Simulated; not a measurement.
Values are calculated unless marked as measured or tabulated.
A nucleus of charge 87.3 with 87 electrons, configuration [Rn] 7s1.

Level of theory: scalar-relativistic Kohn-Sham, PBE, spin-polarised, spherical densities, finite nucleus; open shells are filled with parallel spins first (spin-orbit coupling, left out, can overturn this in heavy ions); Fermi nuclear charge, rms radius 5.6951 fm (a radial shooting solver on a logarithmic mesh with Libxc functionals).

Energy parts (hartree):
part                       energy
total                 -24461.3226
kinetic                28170.3637
electron-nucleus      -61439.1392
Hartree                 9237.6685
exchange-correlation    -430.2157

Orbitals (lengths in bohr, moments of r in powers of bohr; r(90%) holds 90 % of the orbital's charge):
| orbital | occ. | eigenvalue (hartree) | r(90%) |
|---|---|---|---|
| 1s up | 1 | -3753.872 | 0.0271 |
| 1s down | 1 | -3753.872 | 0.0271 |
| 2s up | 1 | -687.7981 | 0.0965 |
| 2s down | 1 | -687.7980 | 0.0965 |
| 2p up | 3 | -581.1553 | 0.0931 |
| 2p down | 3 | -581.1552 | 0.0931 |
| 3s up | 1 | -169.9974 | 0.234 |
| 3s down | 1 | -169.9974 | 0.234 |
| 3p up | 3 | -139.9535 | 0.243 |
| 3p down | 3 | -139.9534 | 0.243 |
| 3d up | 5 | -111.6931 | 0.229 |
| 3d down | 5 | -111.6931 | 0.229 |
| 4s up | 1 | -41.34329 | 0.498 |
| 4s down | 1 | -41.34317 | 0.498 |
| 4p up | 3 | -31.50543 | 0.539 |
| 4p down | 3 | -31.50529 | 0.539 |
| 4d up | 5 | -20.86863 | 0.577 |
| 4d down | 5 | -20.86847 | 0.577 |
| 4f up | 7 | -9.33729 | 0.617 |
| 4f down | 7 | -9.33713 | 0.617 |
| 5s up | 1 | -8.42024 | 1.05 |
| 5s down | 1 | -8.41997 | 1.05 |
| 5p up | 3 | -5.50550 | 1.20 |
| 5p down | 3 | -5.50513 | 1.20 |
| 5d up | 5 | -2.29853 | 1.50 |
| 5d down | 5 | -2.29785 | 1.50 |
| 6s up | 1 | -1.17012 | 2.49 |
| 6s down | 1 | -1.16846 | 2.48 |
| 6p up | 3 | -0.55232 | 3.23 |
| 6p down | 3 | -0.54780 | 3.20 |
| 7s up | 1 | -0.14205 | 7.28 |

The highest occupied level is 7s up at -3.865 eV. Spin moment in Bohr magnetons: 1. Summed over all electrons, <r^2> = 91.63 bohr^2, which gives a Langevin (diamagnetic) susceptibility term of -72.6 x 10^-6 cm^3/mol. The electron density at the nucleus is 4.575e+06 e/bohr^3 (large components only).

The run behind this took 0.41 s (wall time) on one thread (processor not recorded).
